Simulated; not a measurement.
Reactions of CH₃BF₂ (`CB(F)F`).

Isolated molecules relaxed with PBE0-D4/def2-TZVP; ΔE leaves out vibrations. CCSD(T)/CBS adds triple-zeta CCSD(T) − MP2 to the extrapolated MP2 energy (def2 sets, frozen cores). This one scheme is used for every species. Functionals use def2-TZVPP. def2 core potentials past Kr. For Br, Sn outer-core shells are correlated without core-valence functions, which leaves a few kJ/mol of doubt a bond. Scalar relativity is left out up to krypton. Each species was taken in one conformer, which may not be the lowest. Close contacts that the SMILES don't draw, and that count in the energies: H···B 1.43 Å in `B1BC1`.

```
                                                             reaction  MP2/CBS(def2) (kJ/mol)  HF/CBS(def2) (kJ/mol)  PBE0-D4 (kJ/mol)  r2SCAN-D4 (kJ/mol)  CCSD(T)/CBS(def2) (kJ/mol)
        `CB(F)F` + `O[SiH](F)O[SiH2]F` → `CO[SiH](F)O[SiH2]F` + `FBF`                     115                    101               112                 114                         111
                          `CB(F)F` + `CC(=O)O` → `CB(F)OC(C)=O` + H–F                      43                     60                51                  55                          45
                              `CB(F)F` + `OBOCO` → `OB(F)F` + `CCOBO`                    -145                   -144              -135                -136                        -141
`CB(F)F` + `F[SiH](F)[Si](F)(F)F` → `FB(F)[Si](F)(F)F` + `C[SiH](F)F`                       0                      4                 7                   4                           1
            `CB(F)F` + `CC[SiH2][SnH3]` → `CCB(C)F` + `F[SiH2][SnH3]`                      32                     21                36                  32                          31
                                          `CB(F)F` + H₂ → `CBF` + H–F                     139                    141               139                 151                         138
                            `CB(F)F` + `C=CBBr` → `C=CBB(C)F` + `FBr`                     552                    546               519                 528                         529
                          `CB(F)F` + `BN(C)BC` → `BN(C)B(C)F` + `CBF`                      16                     14                14                  13                          14
                          `CB(F)F` + `O[SiH3]` → `FB(F)O[SiH3]` + CH₄                    -122                   -139              -119                -124                        -122
                                `CB(F)F` + `B1BC1` → `CBF` + `FB1BC1`                      56                     53                53                  52                          53
```

Largest T1 diagnostic: 0.015, for `CC(=O)O`.

Wall times of runs on species here (2 to 14 atoms): PBE0-D4/def2-TZVPP single point (28 runs), 0.05 to 3.9 s each on 2 to 4 threads, plus one NVIDIA H100 GPU for 3 of the runs; r2SCAN-D4/def2-TZVPP single point (28 runs), 0.2 to 6.5 s each on 2 to 4 threads, plus one NVIDIA H100 GPU for 3 of the runs; PBE0-D4/def2-TZVP relaxation (28 runs), 0.15 s to 1.9 min each on 2 to 4 threads, plus one NVIDIA H100 GPU for 3 of the runs; CCSD(T)/def2-TZVPP single point (28 runs), 0.1 s to 19 min each on 2 to 4 threads, plus one NVIDIA H100 GPU for 4 of the runs; PBE0-D4/def2-TZVP vibrational analysis (21 runs), 0.15 s to 4.3 min each on 2 to 4 threads. They ran on various AMD EPYC, Arm Neoverse and Intel Xeon processors (where recorded). Some hosts and some GPUs were shared with other jobs. The program was a development build.
